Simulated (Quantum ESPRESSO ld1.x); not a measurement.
The numbers below are computed, except where a source is named.
Q: These are the eigenvalues of the occupied orbitals of an atom or ion with whole-number occupations (eV). Level of theory: Dirac Kohn-Sham, PBE, spin-unpolarised, spherical densities, point nucleus (ld1.x of Quantum ESPRESSO 7.5).

| orbital | eigenvalue |
|---|---|
| 1s1/2 | -142022.484 |
| 2s1/2 | -32316.627 |
| 2p1/2 | -31482.606 |
| 2p3/2 | -26145.772 |
| 3s1/2 | -12404.685 |
| 3p1/2 | -12076.359 |
| 3p3/2 | -10682.047 |
| 3d3/2 | -10256.785 |
| 3d5/2 | -9970.232 |

Which element is it, and in what charge state? The configuration may be excited. Open shells, if any, are shared by 2j + 1.

A: Z = 98, californium, charge +77: Cf77+ in [Ar] 3d3. The list shows which subshells hold electrons but not how many an open one holds; the 1s level, -5219.2 hartree, gives Z - s = 102.2 by -(Z - s)^2/2, which with screening and relativity narrows Z to a few neighbours, and the depths of the outer levels then fix element, charge and occupations together.

Run time: the run behind this took 1.3 s of wall time on one thread (processor not recorded).
